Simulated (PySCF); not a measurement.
Cl2H4InNO, neutral, multiplicity 1. Atoms are numbered in the order given.

```xyz
9

In    -0.1845    -0.1235     0.0000
Cl     0.0785     1.0899     2.0231
Cl     0.0785     1.0899    -2.0231
O     -1.2185    -1.8536     0.0000
H     -2.1778    -1.7364     0.0000
N      1.7470    -1.3789     0.0000
H      1.4308    -2.3525     0.0000
H      2.3196    -1.2172    -0.8310
H      2.3196    -1.2172     0.8310
```
Charge 0, spin multiplicity 1.

Geometry optimised at B3LYP-D3(BJ)/def2-SVP. The structure was generated by enumeration; whether it is a known compound was not checked. The def2 effective core potentials stand for the cores of In; spin–orbit coupling is left out. Other conformers were not sampled.

All values below come from PBE/def2-TZVP (PySCF).

Symmetry labels are those of the subgroup Cs that the program uses (full group Cs).

Computed valence orbital energies around the gap with their symmetry:
```json
[
 {"orbital": "HOMO−7", "symmetry": "A'", "energy (eV)": "-9.00"},
 {"orbital": "HOMO−6", "symmetry": "A\"", "energy (eV)": "-8.34"},
 {"orbital": "HOMO−5", "symmetry": "A'", "energy (eV)": "-7.80"},
 {"orbital": "HOMO−4", "symmetry": "A'", "energy (eV)": "-7.26"},
 {"orbital": "HOMO−3", "symmetry": "A\"", "energy (eV)": "-7.17"},
 {"orbital": "HOMO−2", "symmetry": "A\"", "energy (eV)": "-7.05"},
 {"orbital": "HOMO−1", "symmetry": "A'", "energy (eV)": "-7.04"},
 {"orbital": "HOMO", "symmetry": "A\"", "energy (eV)": "-6.65"},
 {"orbital": "LUMO", "symmetry": "A'", "energy (eV)": "-2.54"},
 {"orbital": "LUMO+1", "symmetry": "A'", "energy (eV)": "-1.14"},
 {"orbital": "LUMO+2", "symmetry": "A'", "energy (eV)": "-0.04"},
 {"orbital": "LUMO+3", "symmetry": "A\"", "energy (eV)": "0.42"}
]
```
